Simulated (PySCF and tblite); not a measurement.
The numbers below are computed, except where a source is named.
CH₈GeOSi, numbered as in [CH3:1][O:2][SiH2:3][GeH3:4].

The ensemble was built from 90 distance-geometry starts (ETKDG and KDG, UFF, GFN2-xTB) and rests on GFN2-xTB geometries. Weights use B3LYP-D3(BJ)/def2-SVP (IEF-PCM, dichloromethane) energies plus GFN2-xTB zero-point and thermal terms (modes under about 100 cm⁻¹ blended into free rotors). Symmetry numbers and mirror images are counted. Conformers within 2.5 kcal/mol (GFN2-xTB free energy) were kept, 6 at most. (PySCF 2.14, tblite 0.8.)

Rotational constants are equilibrium values for the commonest isotopes; dipoles come from the energy level named and are polarised by its solvent model.

Torsions listed: C1–O2–Si3–Ge4. Of a mirror pair one member is shown.

| conformer | shape | symmetry | weight % |
| --- | --- | --- | --- |
| 1 | 180° | Cs | 58.7 |
| 2 | 45° | C1 (pair) | 41.3 |

Sets of constants, in random order:

```csv
set,A (MHz),B (MHz),C (MHz),abs μa (D),abs μb (D),abs μc (D)
P,6626,1704,1427,0.45,0.74,0.74
Q,11180,1367,1262,2.06,0.56,0.00
```

Match each set to its conformer.

P is conformer 2, Q is conformer 1.


Conformer gaps in def2-SVP on xTB geometries can be 2 kcal/mol too large for S=O, P=O and other polar bonds.

Timing: the calculation behind this (12 atoms in its input) took 27 s (wall time) on one thread of Arm Neoverse V2. The host was shared with other jobs, which can slow a run.
